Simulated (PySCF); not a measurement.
# Zero-point energy and free energy from harmonic frequencies

System: B$_{2}$O$_{2}$, triplet, at the geometry optimised at the base level (a higher spin typed on purpose: for a closed-shell molecule this is an excited state). Level: B3LYP/STO-3G, frequencies run with PySCF. Sums are taken with unrounded values, so a last digit can differ.

Electronic energy -197.364805 Eh; harmonic frequencies (cm⁻¹, unscaled): 185, 313, 440, 764, 1373, 2066. At 298.15 K and 1 atm the ideal-gas enthalpy is -197.347955 Eh and the entropy 67.81 cal/(mol K).

Question: Work out the zero-point energy, the thermal part of the enthalpy and the Gibbs energy.

Answer: The frequencies add up to 5142 cm⁻¹; half of that over 219474.6 cm⁻¹/Eh is 0.01171 Eh = 7.35 kcal/mol (the program: 7.35). H - E - ZPE = 3.22 kcal/mol comes from translation, rotation, pV and thermally filled vibrations (RT = 0.592 kcal/mol). TS = 298.15 × 67.81/1000 = 20.22 kcal/mol = 0.03222 Eh, so G = H - TS = -197.38017 Eh.
